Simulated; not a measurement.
`FC[B](Cl)[GaH2]` + H₂Se → `[GaH2][SeH]` + `FCBCl`  (cleavage of the Ga–B bond)

Gas-phase electronic energies from the program, PBE0-D4/def2-TZVP geometries. CCSD(T)/CBS is the MP2 limit (def2-TZVPP, def2-QZVPP) plus CCSD(T) − MP2 in def2-TZVPP, frozen cores. DFT in def2-TZVPP. For Ga, Se outer-core shells are correlated without core-valence functions, which leaves a few kJ/mol of doubt a bond. Scalar relativity is left out up to krypton. Each species was taken in one conformer, which may not be the lowest.

`FC[B](Cl)[GaH2]`:

Z-matrix (Å, degrees):
```
C
B 1 1.562
F 1 1.396 2 111.3
H 1 1.098 2 111.2 3 -120.5
H 1 1.098 2 111.2 3 120.5
Ga 2 2.090 1 119.9 3 -0.0
Cl 2 1.753 1 116.5 3 180.0
H 6 1.572 2 121.2 1 -90.2
H 6 1.572 2 121.2 1 90.2
```

H₂Se:

Z-matrix (Å, degrees):
```
Se
H 1 1.467
H 1 1.467 2 91.2
```

`[GaH2][SeH]`:

Z-matrix (Å, degrees):
```
Ga
Se 1 2.322
H 1 1.560 2 118.4
H 1 1.560 2 115.1 3 -180.0
H 2 1.468 1 93.6 3 -0.0
```

`FCBCl`:

Cartesian coordinates in Å:
```
F 1.103 1.290 0.389
C -0.010 0.485 0.503
B -0.136 -0.653 -0.552
Cl 1.049 -0.892 -1.792
H -0.021 0.040 1.510
H -0.909 1.118 0.453
H -1.076 -1.387 -0.511
```

Q: Is it downhill or uphill in electronic energy at CCSD(T)/CBS, and by how much? (Estimate.)

A: the program gave: Downhill: ΔE = -29.2 kcal/mol.

Q: What do these levels give: BLYP-D4, PBE0-D4, B2PLYP, PBE-QIDH, revPBE, r2SCAN, PBE0, BHLYP, RPA@PBE/def2-TZVPP, MP2/def2-TZVPP, SCS-MP2/def2-TZVPP, MP2/CBS(def2)? (Estimate.)

A: Computed: BLYP-D4 -28.1, PBE0-D4 -29.2, B2PLYP -30.5, PBE-QIDH -30.7, revPBE -28.6, r2SCAN -30.2, PBE0 -29.8, BHLYP -31.4, RPA@PBE/def2-TZVPP -28.0, MP2/def2-TZVPP -30.9, SCS-MP2/def2-TZVPP -30.5, MP2/CBS(def2) -30.9 kcal/mol.

Largest T1 diagnostic among the species: 0.013.

Leaving LDA and LC-ωPBE aside and taking each functional with its dispersion term where it has one, the values, not all of them listed here, spread over 3.4 kcal/mol, from r2SCAN0-D4 to revPBE-D4. From r2SCAN to r2SCAN0 (25 % exact exchange), in def2-TZVPP and without D4, ΔE moves by −0.8 kcal/mol. The D4 term adds +1.0 kcal/mol with B3LYP and +0.6 kcal/mol with PBE0; it sums over pairs of atoms, weighted by their polarisabilities, and B3LYP, whose exchange is more repulsive, gets the larger term.

B3LYP here is the variant with VWN-RPA as its local correlation; programs differ in this.

Wall-clock times of runs on species here (3 to 9 atoms): revPBE-D4/def2-TZVPP single point (4 runs), 0.45 to 3.5 s each on 2 to 4 threads; PBE-D4/def2-TZVPP single point (4 runs), 0.8 to 4.5 s each on 2 to 4 threads; PBE0-D4/def2-TZVPP single point (4 runs), 0.56 to 6.5 s each on 2 to 4 threads; CCSD(T)/def2-QZVPP single point, 7.5 s on 2 threads; PBE0-D4/def2-TZVP relaxation (4 runs), 3.7 to 96 s each on 2 to 4 threads; PBE0-D4/def2-TZVP vibrational analysis (4 runs), 4.5 s to 5.1 min each on 2 to 4 threads. They ran on various AMD EPYC, Arm Neoverse and Intel Xeon processors (where recorded). Some hosts were shared, and the program was a development build.
